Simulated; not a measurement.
# What each rung costs, and what it gives

The pair of CO2 (SMILES O=C=O, atoms 1–3) and AsH3 (SMILES [AsH3], atoms 4–7), both closed shells, in one local arrangement (a lower one may exist), relaxed at PBE0-D4/def2-TZVP:

```
7
angstrom
O 0.9483 -0.6202 -2.3866
C -0.0461 -0.0300 -2.4215
O -1.0401 0.5594 -2.4717
As -0.0224 0.0466 1.1934
H 1.1811 0.5875 1.9481
H -1.0021 0.7061 2.1501
H -0.0186 -1.2492 1.9882
```

Interaction energies are counterpoise-corrected; the time is that of the whole pair.

Program: an electronic-structure code. Basis: as named in each row. Cores are frozen in the correlated methods. Filled d shells of the heavier atoms are correlated. The def2 sets are not built for correlating such inner shells, so the correlated values are less sure here. B3LYP uses VWN-RPA correlation. Extrapolation: Hartree–Fock as exp(−7.88 √X), correlation as X^−2.97.

Times are rough, for one single point on 4 threads of a shared host (Arm Neoverse V2).

The estimate by CCSD(T) at an estimated basis limit (MP2 extrapolated from triple and quadruple zeta, plus CCSD(T) − MP2 in triple zeta) is -5.5 kJ/mol.

```tsv
method	basis	time (s)	interaction energy (kJ/mol)	method less estimate
HF	STO-3G	under 1	-1.9	3.7
PBE-D4	STO-3G	under 1	-5.3	0.2
SPW92	def2-SVP	under 1	-8.0	-2.5
PBE-D4	def2-SVP	under 1	-6.2	-0.6
B3LYP-D4	6-31G	under 1	-8.1	-2.5
PBE0-D4	def2-SVP	under 1	-6.2	-0.7
PBE-D4	def2-TZVPPD	2	-6.6	-1.0
revPBE-D4	def2-TZVPPD	2	-5.3	0.2
BLYP-D4	def2-TZVPPD	2	-5.5	0.0
PBE0-D4	def2-TZVPPD	2	-6.2	-0.7
HSE06-D4	def2-TZVPPD	2	-6.2	-0.7
B3LYP-D4	def2-TZVPPD	2	-6.0	-0.5
wB97M-V	def2-SVP	3	-5.6	-0.1
CCSD(T)	def2-SVP	3	-1.7	3.8
r2SCAN-D4	def2-TZVPPD	3	-5.0	0.5
B2PLYP	def2-TZVPPD	4	-2.3	3.2
wB97X-V	def2-TZVPPD	6	-5.7	-0.2
B97M-V	def2-TZVPPD	6	-5.3	0.2
wB97M-V	def2-TZVPPD	6	-5.6	-0.1
MP2	def2-QZVPPD	13	-5.5	0.0
CCSD(T)	def2-TZVPPD	120	-4.5	1.1
```

T1 diagnostic: at most 0.019.
